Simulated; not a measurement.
An input meant for Be2I2⁺ (charge 1, doublet; atoms displaced at random, 0.08 Å in each coordinate).

```yaml
crystal:
  periodic: [false, false, false]
  atoms:
    - {symbol: Be, position_ang: [-1.730503, -1.653088, 0.118675]}
    - {symbol: D, position_ang: [0.780108, 0.782732, 0.036611]}
    - {symbol: I, position_ang: [0.743194, -1.642169, -0.165853]}
    - {symbol: I, position_ang: [0.530610, 2.705181, 0.161601]}
basis:
  gaussian: {orbitals: def2-TZVP}
total_charge: 1
magnetization: {spin_polarized: true, initial_magnetization: 1}
hamiltonian: {xc: {name: HSE06}}
scf: {omitted_lower_state_checks: [starts]}
output: {forces: true}
```

```sh
$ dft run in.yaml --threads 4 --pin off --events-out ev --progress --plain --max-ram 3916MiB
```

Shortened log:

```
Error: YAML parse error: error: line 5 column 16: `D` is not an element symbol (H … Og, case-exact)
 --> <input>:5:16
3 |   atoms:
4 |     - {symbol: Be, position_ang: [-1.730503, -1.653088, 0.118675]}
5 |     - {symbol: D, position_ang: [0.780108, 0.782732, 0.036611]}
6 |     - {symbol: I, position_ang: [0.743194, -1.642169, -0.165853]}
7 |     - {symbol: I, position_ang: [0.530610, 2.705181, 0.161601]}
```

**Question.** What is wrong with this run?

**Answer.** An element symbol is wrong. The input was rejected before any iteration.

Run time: the calculation behind this (4 atoms in its input) lasted 0.05 s of wall time on 4 threads of Arm Neoverse N1. The host was shared, and the program was a development build.
